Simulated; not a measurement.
Values are calculated unless marked as measured or tabulated.
Task: These are the eigenvalues of the occupied orbitals of an atom or ion with whole-number occupations (hartree). Level of theory: scalar-relativistic Kohn-Sham, PBE, spin-polarised, spherical densities, finite nucleus; Fermi nuclear charge, rms radius of each element as measured or else 0.836 A^(1/3) + 0.57 fm (a radial shooting solver on a logarithmic mesh with Libxc functionals).

1s up: -4026.839
1s down: -4026.176
2s up: -962.5227
2s down: -961.4439
2p up: -859.9705
2p down: -858.7346

Which element is it, and in what charge state? The configuration may be excited. Open shells, if any, are filled with parallel spins first.

Result: Z = 87, francium, charge +78: Fr78+ in [He] 2s2 2p5. The list shows which subshells hold electrons but not how many an open one holds; the 1s level, -4026.8 hartree, gives Z - s = 89.7 by -(Z - s)^2/2, which with screening and relativity narrows Z to a few neighbours, and the depths of the outer levels then fix element, charge and occupations together.

Run time: the run behind this took 0.11 s on one thread (processor not recorded).
